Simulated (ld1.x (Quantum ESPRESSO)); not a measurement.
**Pseudopotential generation for Tm (Z = 69): ultrasoft, PW91, scalar-relativistic.**

- Element: thulium
- Generator: ld1.x (Quantum ESPRESSO) 7.5
- Type: ultrasoft
- Functional: PW91
- Relativity: scalar-relativistic
- Frozen core: [Kr] 4d10
- Valence charge: 23
- Reference configuration: 4f13 5s2 5p6 5d0 6s2 6p0
- Partial waves: 5s (bound): rcut 2.00, rcutus 2.25 bohr; 6s (bound): rcut 2.00, rcutus 2.25 bohr; 5p (bound): rcut 1.95, rcutus 2.35 bohr; 6p (bound, empty): rcut 1.95, rcutus 2.35 bohr; 5d (bound, empty): rcut 2.45, rcutus 4.40 bohr; 5d channel at 1.3 Ry: rcut 2.45, rcutus 4.40 bohr; 4f (bound): rcut 0.80, rcutus 0.90 bohr; 4f channel at 0.5 Ry: rcut 0.80, rcutus 0.90 bohr
- Local potential: all-electron potential smoothed inside 1.95 bohr (lloc = -1)
- Core correction: a·sin(br)/r model core, default radius (core density twice the valence density)
- Augmentation charge: PSQ, radius 0.75 bohr

Question: Is the overlap operator S = 1 + Σ q|β⟩⟨β| positive definite (Bessel basis up to 400 Ry)?

Answer: No: its lowest eigenvalue is -0.364, in the p channel, so the generalised eigenproblem breaks down once the basis is large enough.

Its largest configuration-test error is -6.2 meV (4f13 5s2 5p6 5d0 6s0 6p0). Test run stopped at test 3 of 7 (negative rho).

The ghost test of this file was not conclusive. Its overlap operator is not positive definite in a basis up to 400 Ry (lowest eigenvalue p -0.36), so the file is unfit for use: the generalised eigenproblem breaks down once the basis is large enough, and its test numbers describe a broken file.

Timing: the calculation behind this took 1.9 s of wall time on one thread (processor not recorded).
